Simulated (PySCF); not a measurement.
Cu(CNMe)Me, C3H6CuN (singlet state).
Bonds: Cu1–C2, Cu1–C8, C2–N3, N3–C4. Hydrogens: H5, H6, H7 on C4; H9, H10, H11 on C8.

Lines to be assigned: C 1s: 288.12 (area 1), 292.50 (area 1), 293.68 (area 1) eV; N 1s: 406.66 eV; Cu 2p3/2: 937.57 eV.

Computed with delta-SCF UKS SCAN, pcX-2 on the ionised atom (unc-x2c-TZVPall on a metal), pcseg-1 elsewhere, spin-free X2C in PySCF 2.14.0. Geometry: PBE0-D3(BJ)/def2-SVP; no solvent, vibrations or thermal averaging. Metal 2p energies of this one-determinant scheme are less reliable than its 1s energies.

**Question.** Which carbon gives which C 1s line?

**Answer.** 288.12 eV: C8 (carbon bonded to Cu and 3 H); 292.50 eV: C2 (carbon bonded to Cu and N); 293.68 eV: C4 (carbon bonded to N and 3 H). Lowest listed C 1s: C8, bonded to 3 H and Cu. Highest, 5.56 eV above it: C4, bonded to N and 3 H.

Bonded neighbours of each site: Cu1: 2 C; C2: N and Cu; N3: 2 C; C4: N and 3 H; C8: 3 H and Cu.

**Question.** Which photon wavelength matches the C 1s of C4 threshold?

**Answer.** λ = hc/E = 12398.42 eV Å / 293.68 eV = 42.217 Å.

The unrestricted hole states depart most from a pure doublet (⟨S²⟩ = 0.75; over 0.85 named) for C 1s of C2 (0.98), which makes this value less certain. Spin–orbit and ligand-field terms were added within each 2p shell after the spin-free SCF. 2p1/2 minus 2p3/2 (ligand field included): Cu 20.65 eV. Satellites of the metal's 2p lines aren't described.

The run took 53 s of wall time on one thread, Arm Neoverse V2 (aarch64), shared host with 192 logical CPUs at a one-minute load of 91, and the process peaked at 0.57 GiB of memory.
